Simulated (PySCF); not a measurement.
# Levels of Ra⁸³⁺ from EOM-EA-GCCSD

Reference: closed-shell Ra⁸⁴⁺, [He] 2s2; one electron is added. Calculated with PySCF 2.14, two-component X2C-1e with screened spin-orbit coupling, an even-tempered Gaussian basis (16 s from 20 bohr⁻², ratio 2.6; 14 p from 26 bohr⁻², ratio 2.6; 7 d from 27 bohr⁻², ratio 2.8; 4 f from 500 bohr⁻², ratio 2.8); frozen nothing; the 28 highest virtual spinors dropped; of the others 56 kept and the rest restored at second order. No Breit or QED terms. Binding energies in eV.

| level | Koopmans |
| --- | --- |
| 2p1/2 | 28400.8 |
| 2p3/2 | 25088.3 |

(1) How does correlation move these levels?

For comparison, the ionisation energy of Ra⁸³⁺ is 28370 ± 190 eV (theoretical estimate listed by NIST; NIST Atomic Spectra Database, ionization energies).

Only part of the computed levels is shown.

## Answers

(1) 2p1/2: second order 28399.1, EOM-CCSD 28394.6; 2p3/2: second order 25089.6, EOM-CCSD 25089.6.
